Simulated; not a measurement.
All-electron atom: the antimony ion Sb2+ in [Kr] 4d10 5s2 5p1. Method: Dirac Kohn-Sham, exchange-only LDA, spin-unpolarised, spherical densities, finite nucleus; open shells fill j = l - 1/2 first; Fermi nuclear charge, rms radius 4.6802 fm; computed with a radial shooting solver on a logarithmic mesh with Libxc functionals.

Unscreened Slater integrals over Kohn-Sham orbitals (cm^-1). Large and small components are both included. Empty in this configuration: 5p3/2.

integral          value
F0(5p1/2,5p1/2)   80532
F0(5p1/2,5s1/2)   86419
G1(5p1/2,5s1/2)   57961
F0(5p1/2,4d5/2)  100480
G3(5p1/2,4d5/2)  9061.3
F0(5p1/2,4d3/2)  100620
G1(5p1/2,4d3/2)  9936.6
F0(5p1/2,5p3/2)   79123
G2(5p1/2,5p3/2)   42583
F0(5s1/2,5s1/2)   94232
F0(5s1/2,4d5/2)  114950
G2(5s1/2,4d5/2)   15792
F0(5s1/2,4d3/2)  115170
G2(5s1/2,4d3/2)   15258
F0(5s1/2,5p3/2)   84589
G1(5s1/2,5p3/2)   55125
F0(4d5/2,4d5/2)  192000
F2(4d5/2,4d5/2)   96325
F4(4d5/2,4d5/2)   63486
F0(4d5/2,4d3/2)  193220
F2(4d5/2,4d3/2)   96919
G2(4d5/2,4d3/2)   96839
G4(4d5/2,4d3/2)   63839
F0(4d5/2,5p3/2)   97405
F2(4d5/2,5p3/2)   26622
G1(4d5/2,5p3/2)  8985.2
G3(4d5/2,5p3/2)  8071.2
F0(4d3/2,4d3/2)  194470
F2(4d3/2,4d3/2)   97549
F0(4d3/2,5p3/2)   97542
F2(4d3/2,5p3/2)   26283
G1(4d3/2,5p3/2)  8648.1
G3(4d3/2,5p3/2)  7833.9
F0(5p3/2,5p3/2)   77809
F2(5p3/2,5p3/2)   42043

The run behind this took 0.13 s on one thread (processor not recorded).
